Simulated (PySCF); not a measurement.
FRb, triplet, at the geometry of the source list (a higher spin typed on purpose: for a closed-shell molecule this is an excited state) (core potentials on Rb).

Input for PySCF:
```python
from pyscf import gto, scf, dft

mol = gto.M(
    atom='''
Rb   -0.587300   -0.484300   -0.793300
F     0.587300    0.484300    0.793300
''',
    basis='def2-svp',
    ecp={'Rb': 'def2-svp'},
    charge=0,
    spin=2,
    verbose=4,
)

mf = dft.UKS(mol)
mf.xc = 'm06l'
mf.kernel()
```

**Question.** Give the total energy at the level PySCF with M06L/def2-SVP.

**Answer.** -123.6761 Eh

**Question.** What is the computed HOMO energy (M06L/def2-SVP)?

**Answer.** -2.10 eV

**Question.** What Mulliken (on the basis functions themselves) charges in atom order does M06L/def2-SVP give?

**Answer.** Rb1 0.00, F2 0.00

**Question.** What is the computed dipole moment (M06L/def2-SVP)?

**Answer.** 2.67 D

**Question.** Estimate the number of basis functions that M06L/def2-SVP returns for this input.

**Answer.** 38

**Question.** Give the <S^2> at the level M06L/def2-SVP.

**Answer.** 2.003

These values belong to the state on which the SCF converged, which isn't shown to be the lowest.
